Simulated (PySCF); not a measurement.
Structure problem from calculated spectra and properties.

Formula: C6H18GaP.

| Quantity | Value |
| --- | --- |
| XPS | P2p3/2 137.5, C1s 289.0 (×3), C1s 290.1 (×3), P1s 2151.1 eV [ΔSCF SCAN, pcX-2 on the ionised atom, pcseg-1 elsewhere, spin-free X2C, 2p3/2 from a spin–orbit splitting computed afterwards within the 2p shell] |
| Dipole | 2.66 D [PBE0/def2-SVPD] |
| 1H NMR | chemical shifts (computed TMS as zero) by class: 2.98 (3 H), 1.09 (9 H), 0.33 (6 H) ppm [GIAO B3LYP/pcSseg-1 (pcSseg-2 on Ga)] |
| Polarisability | 133.8 au [PBE0/def2-SVPD] |
| UV, first state | lowest singlet excitation: 5.51 eV (225 nm, f = 0.004) [TDDFT PBE0/def2-SVPD] |
| Rotational structure | rotational constants A, B, C: 0.983, 0.979, 0.845 GHz [PBE0-D3(BJ)/def2-SVP] |
| 13C NMR | chemical shifts (computed TMS as zero) by class: 15.6 (3 C), 4.7 (3 C) ppm [GIAO B3LYP/pcSseg-1 (pcSseg-2 on Ga)] |
| NMR, other nuclei | isotropic shieldings of nuclei other than C and H, by class: 507 (1 P), 1268 (1 Ga) ppm [GIAO B3LYP/pcSseg-1 (pcSseg-2 on Ga)] |
| Triplet | lowest triplet excitation (Tamm–Dancoff): 5.38 eV [TDA PBE0/def2-SVPD] |

Electronic properties: PySCF, gas phase, density fitting. Levels stand in brackets. The structure is a single PBE0-D3(BJ)/def2-SVP conformer in the gas phase; no vibrational or solvent corrections. The calculation (core ionisation apart) is non-relativistic and has no spin–orbit coupling, an omission that weighs most on gallium. NMR classes are plain means over equivalent atoms (diastereotopic ones count apart unless rotation or inversion swaps them), as if these changed places fast.

Question: What is the compound? Reason from the data.

Answer: 6 carbons fall into 2 classes; from least to most shielded: carbon bonded to C and 3 H (15.6 ppm, 3 C), carbon bonded to C, Ga and 2 H (4.7 ppm, 3 C). Hydrogen classes from least to most shielded: 3 H on a phosphorus bonded to Ga and 3 H (2.98 ppm), 9 H on 3 like atoms (carbon bonded to C and 3 H) (1.09 ppm, a mean of values up to 1.1 ppm apart in this geometry), 6 H on 3 like atoms (carbon bonded to C, Ga and 2 H) (0.33 ppm, a mean of values up to 0.5 ppm apart in this geometry). The other shieldings belong to: 507 ppm, phosphorus bonded to Ga and 3 H; 1268 ppm, gallium bonded to 3 C and P. The core levels belong to: P2p3/2 137.5 eV, phosphorus bonded to Ga and 3 H; C1s 289.0 eV, carbon bonded to C, Ga and 2 H; C1s 290.1 eV, carbon bonded to C and 3 H; P1s 2151.1 eV, phosphorus bonded to Ga and 3 H. No core level of Ga was computed. The optimised geometry has point group C3 and is an oblate symmetric top (the spread among constants that symmetry makes equal is optimisation noise). Structure: `C[CH2][Ga](<-[PH3])([CH2]C)[CH2]C` (Ga(PH3)Et3). The assignments are read from this structure; whether some other isomer fits the data as well wasn't checked. NMR values of atoms bound to Ga lack the spin–orbit term that these neighbours bring.

Cost: 4 timed runs behind this (inputs of 26 atoms) needed 78 s to 8.3 min of wall time each, on 2 threads of Intel Xeon Platinum 8259CL. For example: B3LYP/pcSseg-1 Ga:pcSseg-2 NMR shielding, 78 s; TDDFT PBE0/def2-SVPD, 2.5 min; PBE0-D3(BJ)/def2-SVP geometry optimisation, 8.3 min. Each time covers all that its run computed. The hosts were shared, so the times are rough.
